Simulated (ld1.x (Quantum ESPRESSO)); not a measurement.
**Building the PAW potential for terbium (Tb) (BLYP, non-relativistic).**

Input for ld1.x (Quantum ESPRESSO) 7.5:

```
&input
   title='Tb', zed=65., rel=0, dft='BLYP', iswitch=3,
   config='[Xe] 4f9 5d1 6s1 6p0',
   nld=4, rlderiv=4.45, eminld=-5.0, emaxld=5.0, deld=0.02
 /
 &inputp
   pseudotype=3, lpaw=.true., tm=.true., lloc=-1, rcloc=2.10,
   nlcc=.true., new_core_ps=.true., rcore=0.90,
   which_augfun='BESSEL', rmatch_augfun=1.30,
   file_pseudopw='Tb.UPF', file_wfcaegen='ae.wfc', file_wfcncgen='nc.wfc', file_beta='beta', file_chi='chi', file_wfcusgen='us.wfc'
 /
8
5S  1  0   2.00   0.00  2.15  2.50  0.0
6S  2  0   1.00   0.00  2.15  2.50  0.0
5P  2  1   6.00   0.00  2.30  2.95  0.0
6P  3  1   0.00   0.00  2.30  2.95  0.0
5D  3  2   1.00   0.00  3.45  4.10  0.0
5D  3  2   0.00   0.65  3.45  4.10  0.0
4F  4  3   9.00   0.00  1.45  1.55  0.0
4F  4  3   0.00   0.20  1.45  1.55  0.0
 &test
   configts(1)='4f9 5s2 5p6 5d1 6s1 6p0'
 /
```

Command:

```bash
ld1.x < Tb.in > Tb.out
```

Resulting log (shortened: banner, matrices, multipoles, cross overlaps and the repeated all-electron block are left out):

```
Program LD1 v.7.5
     --------------------------- All-electron run ----------------------------

     Tb

     atomic number is 65.00
     dft =BLYP   lsd =0 sic =0 latt =0  beta=0.20 tr2=1.0E-14
     Exchange-correlation= BLYP
                           (   1   3   1   3   0   0   0)
     mesh =1263 r(mesh) =  99.54529 a.u. xmin = -7.00 dx = 0.01250
     1 Ry =  13.60569312 eV

     n l     nl                  e(Ry)          e(Ha)          e(eV)
     1 0     1S 1( 2.00)     -3574.0215     -1787.0108    -48627.0400
     2 0     2S 1( 2.00)      -570.5782      -285.2891     -7763.1120
     2 1     2P 1( 6.00)      -543.3238      -271.6619     -7392.2963
     3 0     3S 1( 2.00)      -125.6899       -62.8449     -1710.0976
     3 1     3P 1( 6.00)      -113.5013       -56.7506     -1544.2632
     4 0     4S 1( 2.00)       -24.1727       -12.0863      -328.8863
     4 1     4P 1( 6.00)       -19.3784        -9.6892      -263.6563
     3 2     3D 1(10.00)       -90.7803       -45.3902     -1235.1295
     5 0     5S 1( 2.00)        -2.8900        -1.4450       -39.3208
     5 1     5P 1( 6.00)        -1.6425        -0.8213       -22.3475
     4 2     4D 1(10.00)       -10.8143        -5.4071      -147.1355
     4 3     4F 1( 9.00)        -0.3697        -0.1849        -5.0307
     5 2     5D 1( 1.00)        -0.0786        -0.0393        -1.0698
     6 0     6S 1( 1.00)        -0.2140        -0.1070        -2.9115
     6 1     6P 1( 0.00)        -0.0721        -0.0361        -0.9815

     final scf error:  7.9E-15 reached in  39 iterations

     Etot =  -22460.566319 Ry,  -11230.283160 Ha, -305591.572710 eV

     Ekin =   22454.743689 Ry,   11227.371844 Ha,  305512.351785 eV
     Encl =  -53351.903457 Ry,  -26675.951728 Ha, -725889.625959 eV
     Eh   =    8929.666887 Ry,    4464.833444 Ha,  121494.307355 eV
     Exc  =    -493.073439 Ry,    -246.536719 Ha,   -6708.605891 eV

     normalization and overlap integrals

     s(1S/1S) =  1.000000  <r> =   0.0233  <r2> =    0.0007  r(max) =   0.0154
     s(2S/2S) =  1.000000  <r> =   0.0993  <r2> =    0.0116  r(max) =   0.0842
     s(2P/2P) =  1.000000  <r> =   0.0841  <r2> =    0.0086  r(max) =   0.0656
     s(3S/3S) =  1.000000  <r> =   0.2558  <r2> =    0.0745  r(max) =   0.2347
     s(3P/3P) =  1.000000  <r> =   0.2455  <r2> =    0.0697  r(max) =   0.2233
     s(4S/4S) =  1.000000  <r> =   0.5772  <r2> =    0.3757  r(max) =   0.5356
     s(4P/4P) =  1.000000  <r> =   0.5905  <r2> =    0.3963  r(max) =   0.5423
     s(3D/3D) =  1.000000  <r> =   0.2176  <r2> =    0.0555  r(max) =   0.1783
     s(5S/5S) =  1.000000  <r> =   1.4301  <r2> =    2.3063  r(max) =   1.2689
     s(5P/5P) =  1.000000  <r> =   1.6333  <r2> =    3.0469  r(max) =   1.3849
     s(4D/4D) =  1.000000  <r> =   0.6248  <r2> =    0.4529  r(max) =   0.5491
     s(4F/4F) =  1.000000  <r> =   0.8597  <r2> =    1.0058  r(max) =   0.5423
     s(5D/5D) =  1.000000  <r> =   3.6357  <r2> =   17.4657  r(max) =   2.1719
     s(6S/6S) =  1.000000  <r> =   4.6121  <r2> =   24.3673  r(max) =   3.8118
     s(6P/6P) =  1.000000  <r> =   6.6182  <r2> =   51.1915  r(max) =   5.2757

     ------------------------ End of All-electron run ------------------------

     --------------------- Generating PAW atomic setup --------------------

      Generating local potential from pseudized AE potential:
      Matching radius rcloc =   2.1000

      Local pseudo, rcloc= 2.118 Estimated cut-off energy=     5.58 Ry

      Computing core charge for nlcc:

       r > 0.91 : true rho core
      Core charge pseudized with two Bessel functions
      Integrated core pseudo-charge :  23.68
      Wfc-us  5S rcutus= 2.523  Estimated cut-off energy=     8.82 Ry
      Wfc-us  6S rcutus= 2.523  Estimated cut-off energy=    17.95 Ry
      Wfc-us  5P rcutus= 2.932  Estimated cut-off energy=    10.10 Ry
      Wfc-us  6P rcutus= 2.932  Estimated cut-off energy=    18.95 Ry
      Wfc-us  5D rcutus= 4.058  Estimated cut-off energy=     6.96 Ry
      Wfc-us  5D rcutus= 4.058  Estimated cut-off energy=    13.20 Ry
      Wfc-us  4F rcutus= 1.569  Estimated cut-off energy=    65.00 Ry
      Wfc-us  4F rcutus= 1.569  Estimated cut-off energy=    87.95 Ry

     Required augmentation: BESSEL   radius:    1.300000
     Suggested rho cutoff for augmentation:  91.34 Ry

     Estimated PAW energy = -709.786125 Ryd

     ------------------- End of pseudopotential generation -------------------

     Computing logarithmic derivative in   4.45658
     Computing logarithmic derivative in   4.45658
     Computing the partial wave expansion
     R is outside the sphere for l=    0 j= 0.00
     R is outside the sphere for l=    0 j= 0.00
     R is outside the sphere for l=    1 j= 0.00
     R is outside the sphere for l=    1 j= 0.00
     R is outside the sphere for l=    2 j= 0.00
     R is outside the sphere for l=    2 j= 0.00
     R is outside the sphere for l=    3 j= 0.00
     R is outside the sphere for l=    3 j= 0.00

     ---------------------- Testing the pseudopotential ----------------------

     Tb

     atomic number is 65.00   valence charge is 19.00
     dft = SLA  LYP  B88  BLYP   lsd =0 sic =0 latt =0  beta=0.20 tr2=1.0E-14
     mesh =1263 r(mesh) =  99.54529 xmin = -7.00 dx = 0.01250

     n l     nl             e AE (Ry)        e PS (Ry)    De AE-PS (Ry)
     4 3     4F   1( 9.00)       -0.36975       -0.36974       -0.00001
     1 0     5S   1( 2.00)       -2.89002       -2.89002       -0.00001
     2 1     5P   1( 6.00)       -1.64251       -1.64251       -0.00001
     3 2     5D   1( 1.00)       -0.07863       -0.07862       -0.00000
     2 0     6S   1( 1.00)       -0.21399       -0.21399       -0.00000
     3 1     6P   1( 0.00)       -0.07214       -0.07214       -0.00000

     eps = 7.5E-16  iter = 12

     Etot =  -22460.566319 Ry,  -11230.283160 Ha, -305591.572710 eV
     Etotps =  -709.786122 Ry,    -354.893061 Ha,   -9657.132157 eV

     Ekin =     502.399554 Ry,     251.199777 Ha,    6835.494161 eV
     Encl =    -965.031075 Ry,    -482.515538 Ha,  -13129.916667 eV
     Ehrt =     245.918849 Ry,     122.959425 Ha,    3345.896395 eV
     Ecxc =    -493.073450 Ry,    -246.536725 Ha,   -6708.606046 eV
     (Ecc =     -81.910716 Ry,     -40.955358 Ha,   -1114.452067 eV)

     ---------------------- End of pseudopotential test ----------------------
```

The ghost test of this file was not conclusive. Its overlap operator is not positive definite in a basis up to 400 Ry (lowest eigenvalue p -0.54, d -14.68), so the file is unfit for use: the generalised eigenproblem breaks down once the basis is large enough, and its test numbers describe a broken file.

Generation and configuration tests took about 2.7 s on one core of a shared server CPU.

Transferability test of the new file with ld1.x, input:

```
&input
   title='Tb', zed=65., rel=0, dft='BLYP', iswitch=2,
   config='[Xe] 4f9 5d1 6s1 6p0'
 /
 &test
   file_pseudo='Tb.UPF', nconf=8,
   configts(1)='4f9 5s2 5p6 5d1 6s1 6p0',
   configts(2)='4f9 5s2 5p6 5d0 6s2 6p0',
   configts(3)='4f9 5s2 5p6 5d0 6s1 6p0',
   configts(4)='4f9 5s2 5p6 5d0 6s0 6p0',
   configts(5)='4f9 5s1 5p6 5d0 6s2 6p0',
   configts(6)='4f9 5s2 5p6 5d0 6s0 6p2',
   configts(7)='4f8 5s2 5p6 5d1 6s2 6p0',
   configts(8)='4f9 5s2 5p6 5d1 6s0 6p0'
 /
```

```bash
ld1.x < Tb.test.in > Tb.test.out
```

Pseudopotential blocks of its output, shortened (energy terms left out; the distinct warnings before each block abridged to one line each):

```
     ---------------------- Testing the pseudopotential ----------------------

     n l     nl             e AE (Ry)        e PS (Ry)    De AE-PS (Ry)
     4 3     4F   1( 9.00)       -0.36975       -0.36974       -0.00001
     1 0     5S   1( 2.00)       -2.89002       -2.89002       -0.00001
     2 1     5P   1( 6.00)       -1.64251       -1.64251       -0.00001
     3 2     5D   1( 1.00)       -0.07863       -0.07862       -0.00000
     2 0     6S   1( 1.00)       -0.21399       -0.21399       -0.00000
     3 1     6P   1( 0.00)       -0.07214       -0.07214       -0.00000

     eps = 1.4E-15  iter =  9

     Etot =  -22460.566319 Ry,  -11230.283160 Ha, -305591.572711 eV
     Etotps =  -709.786120 Ry,    -354.893060 Ha,   -9657.132137 eV

     ---------------------- End of pseudopotential test ----------------------

          ---------------------- Testing the pseudopotential ----------------------

     n l     nl             e AE (Ry)        e PS (Ry)    De AE-PS (Ry)
     4 3     4F   1( 9.00)       -0.47668       -0.45322       -0.02346  !
     1 0     5S   1( 2.00)       -2.99964       -2.99525       -0.00439
     2 1     5P   1( 6.00)       -1.74623       -1.73838       -0.00784  !
     3 2     5D   1( 0.00)       -0.13567       -0.12917       -0.00650  !
     2 0     6S   1( 2.00)       -0.24389       -0.24450        0.00060
     3 1     6P   1( 0.00)       -0.08586       -0.08795        0.00209

     eps = 5.2E-15  iter = 30

     Etot =  -22460.689806 Ry,  -11230.344903 Ha, -305593.252836 eV
     Etotps =  -709.912036 Ry,    -354.956018 Ha,   -9658.845309 eV
     dEtot_ae =      -0.123487 Ry
     dEtot_ps =      -0.125916 Ry,   Delta E=       0.002429 Ry

     ---------------------- End of pseudopotential test ----------------------

          ---------------------- Testing the pseudopotential ----------------------

     n l     nl             e AE (Ry)        e PS (Ry)    De AE-PS (Ry)
     4 3     4F   1( 9.00)       -0.93016       -0.91444       -0.01572  !
     1 0     5S   1( 2.00)       -3.45364       -3.45265       -0.00099
     2 1     5P   1( 6.00)       -2.19805       -2.19456       -0.00349
     3 2     5D   1( 0.00)       -0.54833       -0.53754       -0.01078  !
     2 0     6S   1( 1.00)       -0.60277       -0.60351        0.00074
     3 1     6P   1( 0.00)       -0.39634       -0.40038        0.00404

     eps = 8.4E-15  iter = 22

     Etot =  -22460.270902 Ry,  -11230.135451 Ha, -305587.553355 eV
     Etotps =  -709.492410 Ry,    -354.746205 Ha,   -9653.136003 eV
     dEtot_ae =       0.295417 Ry
     dEtot_ps =       0.293710 Ry,   Delta E=       0.001707 Ry

     ---------------------- End of pseudopotential test ----------------------

          Warning: n=3, l=2 expected 0 nodes, found 1
     ---------------------- Testing the pseudopotential ----------------------

     n l     nl             e AE (Ry)        e PS (Ry)    De AE-PS (Ry)
     4 3     4F   1( 9.00)       -1.46376       -1.45365       -0.01011  !
     1 0     5S   1( 2.00)       -3.98706       -3.98813        0.00107
     2 1     5P   1( 6.00)       -2.72692       -2.72671       -0.00021
     3 2     5D   1( 0.00)       -1.02893       -1.01252       -0.01640  !
     2 0     6S   1( 0.00)       -1.00078       -1.00100        0.00022
     3 1     6P   1( 0.00)       -0.74091       -0.74879        0.00788  !

     eps = 2.3E-15  iter = 20

     Etot =  -22459.470276 Ry,  -11229.735138 Ha, -305576.660280 eV
     Etotps =  -708.691258 Ry,    -354.345629 Ha,   -9642.235773 eV
     dEtot_ae =       1.096043 Ry
     dEtot_ps =       1.094863 Ry,   Delta E=       0.001181 Ry

     ---------------------- End of pseudopotential test ----------------------
```

The test run then stopped with an error in new_paw_hamiltonian: “negative rho”.
